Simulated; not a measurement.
The gradient vanishes at this geometry of [H7OSi2]+ (point group C2v).

```xyz
10

Si     1.8110     0.1646     0.0000
O      0.0000    -0.5077     0.0000
Si    -1.8110     0.1642     0.0000
H      3.2235     0.6665     0.0000
H      2.0963    -1.2972     0.0000
H      1.0953     1.4602     0.0000
H      0.0001    -1.4784     0.0000
H     -3.2237     0.6658     0.0000
H     -2.0961    -1.2977     0.0000
H     -1.0956     1.4599     0.0000
```
Charge +1, spin multiplicity 1.

Is this stationary point a minimum or a saddle point for PBE0/def2-TZVP, restricted? Give the evidence from the Hessian.

Saddle of order 2, 1023i, 935i cm⁻¹. Modes (cm⁻¹): 1023i, 935i, 136, 147, 191, 197, 331, 701, 743, 857, 860, 863, 1106, 1148, 1153, 1276, 1296, 2157, 2160, 2169, 2172, 2252, 2268, 3739. The lowest imaginary mode moves mainly H4, H8, H9, H5, H10. Stepping along it and relaxing lowers the energy by 113.7 kcal/mol: the bonds are kept (that point against this one: O–Si 1.79 against 1.93 Å; sorted bond angles differing by up to 74°), and the point group is then Cs (first-order saddle, 63i cm⁻¹). Further pushes lead 0.27 kcal/mol lower still, to a minimum (same bonds; Cs).
